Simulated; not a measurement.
The gradient vanishes at this geometry of [AlFCl]+ (point group C∞v).

```xyz
3

Al     0.0000     0.0000     0.1315
F      0.0000     0.0000     1.7415
Cl     0.0000     0.0000    -1.8730
```
Charge +1, spin multiplicity 1.

### Question
Minimum or saddle, according to PBE-D3(BJ)/def2-TZVP, restricted?

### Answer
Minimum. Harmonic wavenumbers (cm⁻¹): 157, 157, 516, 1001. The finite-difference Hessian keeps the D3 coordination weights fixed.
